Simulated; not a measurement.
`[CH3][GeH]([F])[N]=C=O` + HCl → `[CH3][GeH]([F])[Cl]` + `N=C=O` at 600 K and 1 bar (ligand exchange at a Ge–N bond).

Program: an electronic-structure code. Geometries: PBE0-D4/def2-TZVP. ΔE: electronic, gas phase. CBS: MP2 limit from def2 TZ/QZ plus the TZ coupled-cluster correction, frozen cores. This one scheme is used for every species. For Ge outer-core shells are correlated without core-valence functions, which leaves a few kJ/mol of doubt a bond. Scalar relativity is left out up to krypton. Each species was taken in one conformer, which may not be the lowest.

```tsv
species	CCSD(T)/CBS energy (Eh)	H − E (kJ/mol)	S (J/(mol·K))
`[CH3][GeH]([F])[N]=C=O`	-2384.36410	225.2	482.1
HCl	-460.38127	35.4	207.2
`[CH3][GeH]([F])[Cl]`	-2676.23424	179.3	411.4
`N=C=O`	-168.51995	83.3	274.5
```

H − E and S are ideal-gas, rigid-rotor, harmonic terms from PBE0-D4/def2-TZVP, for one conformer and one mirror image of each species. 1 Eh = 2625.50 kJ/mol, R = 8.31446 J/(mol·K).

Task: By hand: ΔE, ΔH, ΔS and ΔG.

Result: ΔE = (-2676.23424) + (-168.51995) − (-2384.36410) − (-460.38127) = -0.00882 Eh = -23.2 kJ/mol. Δ(H − E) = 179.3 + 83.3 − 225.2 − 35.4 = 2.0, so ΔH = -21.2 kJ/mol. ΔS = 411.4 + 274.5 − 482.1 − 207.2 = -3.4 J/(mol·K). ΔG = -21.2 − 600 × (-3.4)/1000 = -19.2 kJ/mol.

Task: By hand: the equilibrium constant, and the temperature at which ΔG would vanish if ΔH and ΔS stayed fixed.

Result: log₁₀ K = −ΔG/(RT ln 10) = 1.7. ΔG = 0 at ΔH/ΔS = 6235 K, far beyond where these terms or the molecules hold.

The number of gas molecules stays the same, so ΔS is small and ΔH decides. A doubt of 5 kJ/mol in ΔE shifts log₁₀ K by 0.4 here. Other conformers and mirror images would add mixing entropy, several J/(mol·K) or more a flexible species. Modes under 60 cm⁻¹, often nearly free rotors, make the harmonic entropy too high. These are equilibria of isolated gas molecules and say nothing of rates. Largest T1 diagnostic: 0.018 (customary marks: 0.02 for closed shells, 0.045 for open ones).

Wall times of runs on species here (2 to 10 atoms): PBE0-D4/def2-TZVP relaxation (4 runs), 0.65 s to 2.7 min each; PBE0-D4/def2-TZVP vibrational analysis (4 runs), 1.5 s to 3.3 min each. They ran on 2 to 4 threads of Arm Neoverse V2 (where recorded). Some hosts were shared, and the program was a development build.
